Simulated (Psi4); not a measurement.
F$_{5}$OSi$_{2}$, charge +1, singlet, geometry from GFN2-xTB (a state made from the parent by changing its charge).

The Psi4 input:
```
memory 2 GB

molecule {
1 1
F     2.52606078   -1.37086300    0.02894850
Si    1.70176442   -0.09884788   -0.25710562
F     2.52661788    1.08525068   -0.80212720
O     0.18977951   -0.01893190   -0.02059400
Si   -1.49023487    0.08533980    0.22694552
F    -1.61934745    1.12209187    1.37565605
F    -1.90269883   -1.36080255    0.61210987
F    -2.02837124    0.56216390   -1.14936577
}

set {
  basis 6-31g
}

energy('blyp')
print_variables()
```

### Question
What does this run give for the nuclear repulsion energy, total energy, number of basis functions?

### Answer

| Item | Value |
|---|---|
| nuclear repulsion energy | 595.1703 Eh |
| total energy | -1153.0444 Eh |
| number of basis functions | 80 |
